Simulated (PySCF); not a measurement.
**NMR parameters of (HGaNMe)3 ring**

(HGaNMe)3 ring, C3H12Ga3N3.

Geometry:
```json
{"atom": "Ga1", "x (Å)": "0.800", "y (Å)": "1.593", "z (Å)": "-0.525"}
{"atom": "H2", "x (Å)": "1.513", "y (Å)": "2.933", "z (Å)": "-0.899"}
{"atom": "N3", "x (Å)": "1.610", "y (Å)": "-0.031", "z (Å)": "-0.819"}
{"atom": "C4", "x (Å)": "2.899", "y (Å)": "-0.063", "z (Å)": "-1.497"}
{"atom": "Ga5", "x (Å)": "0.862", "y (Å)": "-1.619", "z (Å)": "-0.269"}
{"atom": "H6", "x (Å)": "1.628", "y (Å)": "-2.972", "z (Å)": "-0.435"}
{"atom": "N7", "x (Å)": "-0.791", "y (Å)": "-1.550", "z (Å)": "0.535"}
{"atom": "C8", "x (Å)": "-1.418", "y (Å)": "-2.795", "z (Å)": "0.958"}
{"atom": "Ga9", "x (Å)": "-1.663", "y (Å)": "0.037", "z (Å)": "0.851"}
{"atom": "H10", "x (Å)": "-3.021", "y (Å)": "0.072", "z (Å)": "1.625"}
{"atom": "N11", "x (Å)": "-0.855", "y (Å)": "1.585", "z (Å)": "0.274"}
{"atom": "C12", "x (Å)": "-1.546", "y (Å)": "2.851", "z (Å)": "0.477"}
{"atom": "H13", "x (Å)": "2.803", "y (Å)": "-0.169", "z (Å)": "-2.594"}
{"atom": "H14", "x (Å)": "3.482", "y (Å)": "0.858", "z (Å)": "-1.320"}
{"atom": "H15", "x (Å)": "3.528", "y (Å)": "-0.903", "z (Å)": "-1.153"}
{"atom": "H16", "x (Å)": "-0.674", "y (Å)": "-3.553", "z (Å)": "1.262"}
{"atom": "H17", "x (Å)": "-2.085", "y (Å)": "-2.648", "z (Å)": "1.825"}
{"atom": "H18", "x (Å)": "-2.031", "y (Å)": "-3.257", "z (Å)": "0.162"}
{"atom": "H19", "x (Å)": "-0.841", "y (Å)": "3.693", "z (Å)": "0.598"}
{"atom": "H20", "x (Å)": "-2.177", "y (Å)": "2.839", "z (Å)": "1.382"}
{"atom": "H21", "x (Å)": "-2.210", "y (Å)": "3.116", "z (Å)": "-0.368"}
```

GIAO calculations in PySCF 2.14.0 with density-fitted response routines on the PBE0-D3(BJ)/def2-SVP structure: isolated species, non-relativistic, equivalent atoms averaged; basis pcSseg-1 (pcSseg-2 on Ga).

**Question.** Give the isotropic shieldings (ppm) with B3LYP, PBE, PBE0.

**Answer.** 
| atoms | environment | B3LYP | PBE | PBE0 |
| --- | --- | --- | --- | --- |
| Ga1/Ga5/Ga9 | Ga bonded to 2 N, H | 1297 | 1261 | 1327 |
| N3/N7/N11 | nitrogen bonded to C, 2 Ga | 143.2 | 134.8 | 159.6 |
| C4/C8/C12 | carbon bonded to N, 3 H | 139.6 | 139.7 | 145.6 |
| H2/H6/H10 | hydrogen on a Ga bonded to 2 N | 25.78 | 25.31 | 25.71 |
| H13/H14/H15/H16/H17/H18/H19/H20/H21 | hydrogen on a carbon bonded to N | 28.07 | 27.76 | 28.00 |
| HOMO–LUMO gap (eV) | – | 5.50 | 4.03 | 5.97 |

**Question.** And the chemical shifts, against references computed in the same way?

**Answer.** 
```json
{"atoms": "Ga1/Ga5/Ga9", "nucleus, reference": "71Ga, [Ga(H2O)6]3+", "B3LYP": "502", "PBE": "486", "PBE0": "490"}
{"atoms": "N3/N7/N11", "nucleus, reference": "15N, NH3", "B3LYP": "120.3", "PBE": "130.2", "PBE0": "106.0"}
{"atoms": "C4/C8/C12", "nucleus, reference": "13C, TMS", "B3LYP": "39.6", "PBE": "40.3", "PBE0": "38.8"}
{"atoms": "H2/H6/H10", "nucleus, reference": "1H, TMS", "B3LYP": "5.60", "PBE": "5.89", "PBE0": "5.56"}
{"atoms": "H13/H14/H15/H16/H17/H18/H19/H20/H21", "nucleus, reference": "1H, TMS", "B3LYP": "3.32", "PBE": "3.44", "PBE0": "3.27"}
```

**Question.** Which part of the shielding of Ga1/Ga5/Ga9 depends on the functional?

**Answer.** Diamagnetic: B3LYP 2648, PBE 2648, PBE0 2648 ppm; paramagnetic: B3LYP -1351, PBE -1387, PBE0 -1321 ppm. The diamagnetic part, set mainly by inner electrons, hardly moves; the paramagnetic part goes with low-lying magnetically allowed excitations and carries the spread.

**Question.** What couplings does PBE/pcJ-1 (pcSseg-1 on Ga) (without the spin–dipole term) give?

**Answer.** 1J(C4,H13) = 127.4, 2J(H13,H14) = -11.5, 2J(H2,N3) = -11.4 Hz (averaged over equivalent pairs; isotopes 13C, 1H, 15N).

Relativistic effects, spin–orbit coupling among them, are left out; they matter for Ga and for the light atoms bonded to it. Experimental scales use liquid or dissolved standards, which lie at an offset from isolated NH3 (liquid NH3: subtract about 20 ppm).

Wall time of the runs with 21 atoms in the input: B3LYP/pcSseg-1 Ga:pcSseg-2 NMR shielding, 1.8 min; PBE/pcJ-1 Ga:pcSseg-1 indirect spin-spin coupling, 1.9 min; PBE/pcSseg-1 Ga:pcSseg-2 NMR shielding, 2.2 min; PBE0/pcSseg-1 Ga:pcSseg-2 NMR shielding, 2.6 min. They ran on 2 threads of Intel Xeon Platinum 8259CL. This isn't a like-for-like benchmark. The hosts were shared, so the times are rough.
